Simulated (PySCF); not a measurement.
**Electron correlation in Rn (radon, neutral)**

[Rn], closed-shell 1S. All numbers are calculated (PySCF 2.14, scalar relativity through the core potential, in aug-cc-pwCVDZ-PP with ECP60MDF (6s5p4d1f, 48 functions)). Frozen: 5s2 5p6 5d10; 8 electrons correlated.

MP2 pair energies summed by pair of shells (mhartree):

```
 pair  energy  share (%)
6p-6p  -78.53       77.2
6s-6p  -19.07       18.7
6s-6s   -4.17        4.1
```

Total MP2 correlation energy: -101.77 mhartree.

Same-spin part -27.17 and opposite-spin part -74.60 mhartree; SCS-MP2 scales them by 1/3 and 6/5 to -98.57 mhartree.
